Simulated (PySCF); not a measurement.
An unknown gives this computed stick spectrum. Theory: TDDFT CAM-B3LYP/def2-SVPD, vertical, gas phase, core orbitals frozen in the response in PySCF 2.14.0, density-fitted response routines. Geometries: GFN2-xTB, one conformer each.

```tsv
state	E (eV)	f
S1	5.77	0.0004
S2	6.90	0.273
S3	7.20	0.038
S4	7.33	0.047
S5	7.77	0.0022
S6	7.91	0.0048
S7	7.99	0.0000
S8	8.23	0.024
```

Problem. Which candidate is it?
A. `F[Si@H](CCl)O[SiH3]`
B. `[SiH3]C([SiH2]F)=C`
C. `C#C[SiH2]C[SiH3]`

Solution. B. Its S1, at 5.77 eV, is the lowest among the candidates; the nearest of the others has S1 at 6.14 eV. S1 is HOMO-1→LUMO (96%). Löwdin shares by element: HOMO carbon 67%, silicon 14% (atoms not listed hold the other 19%); LUMO carbon 65%, silicon 15% (atoms not listed hold the other 20%). At the same level the other candidates give, for their lowest levels:
- `F[Si@H](CCl)O[SiH3]`: 6.82 eV (f 0.013); 7.23 eV (f 0.006); 7.56 eV (f 0.006); 7.83 eV (f 0.003); 7.91 eV (f 0.002); T1 6.16 eV; HOMO -9.69, LUMO 0.80 eV
- `C#C[SiH2]C[SiH3]`: 6.14 eV (f 0.000); 6.39 eV (f 0.002); 6.39 eV (f 0.003); 7.79 eV (f 0.141); 7.95 eV (f 0.011); T1 5.08 eV; HOMO -9.50, LUMO 0.80 eV

Conformer computed: `[CH2:1]=[C:2]([SiH3:3])[SiH2:4][F:5]`: C1–C2–Si4–F5 -152°.
Triplets come from the Tamm–Dancoff approximation.

Time and hardware: 3 timed runs behind this (TDDFT CAM-B3LYP/def2-SVPD; inputs of 12 to 13 atoms) took 23 to 29 s of wall time each, on one thread of Arm Neoverse V1 or Intel Xeon Platinum 8488C (where recorded). Some hosts were shared with other jobs.
